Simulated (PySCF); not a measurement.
The isolated species C2H9AlO3Si ((OMe)2Al-O-SiH3) is ionised with Mg Kα (hν = 1253.6 eV). Calculated photoelectron kinetic energies of its computed core levels, recoil neglected:

| line | kinetic energy (eV) |
| --- | --- |
| 1 | 1146.27 |
| 2 | 1145.65 |
| 3 | 961.28 |
| 4 | 716.09 |
| 5 | 715.96 |

The calculation used delta-SCF UKS SCAN, pcX-2 on the ionised atom, pcseg-1 elsewhere, spin-free X2C (PySCF).

Q: Which element, shell and site does each line come from? Bonds: Al1–O2, Al1–O4, Al1–O6, O2–C3, O4–C5, O6–Si7. Hydrogens: H8, H9, H10 on C3; H11, H12, H13 on C5; H14, H15, H16 on Si7.

A: Against the vacuum level, binding energy = hν − kinetic energy.

```csv
line,binding energy (eV),level,atoms,environment
1,107.33,Si 2p3/2,Si7,silicon bonded to O and 3 H
2,107.95,Si 2p1/2,Si7,silicon bonded to O and 3 H
3,292.32,C 1s,C3/C5,carbon bonded to O and 3 H
4,537.51,O 1s,O6,oxygen bonded to Al and Si
5,537.64,O 1s,O2/O4,oxygen bonded to Al and C
```

Out of reach at this photon energy: Al 1s (1567.5 eV), Si 1s (1847.3 eV).

Q: Where does line 2 move with hν = 1486.6 eV?

A: To 1486.6 − 107.95 = 1378.65 eV; every photoline shifts by the change in photon energy, +233.0 eV.

The 2 O 1s values lie within 0.13 eV of each other; Gaussian lines of 0.5 eV full width would blend them into one maximum.

Q: Express the binding energy of C 1s of C3/C5 in atomic units and per mole.

A: 292.32 eV = 10.7426 Eh = 28205 kJ/mol.

Other core shells, valence and Auger electrons aren't listed. Topologically equivalent atoms share the value of their first member; where this conformer doesn't relate them by symmetry, their own values could differ. For 2p shells one spin-free hole was relaxed; a mean-field spin–orbit operator and the ground-state splitting of the three 2p orbitals were then diagonalised within the shell. The shell's mean is (2 × 2p3/2 + 2p1/2)/3, and the degeneracies 2j + 1 give areas of 2:1. 2p1/2 minus 2p3/2 (ligand field included): Si 0.62 eV. Geometry: PBE0-D3(BJ)/def2-SVP, one conformer, isolated molecule.

The PySCF run behind this (16 atoms in its input) took 49 s (wall time) on one thread of AMD EPYC 7R43, with a peak memory of 0.73 GiB. The host was shared with other jobs.
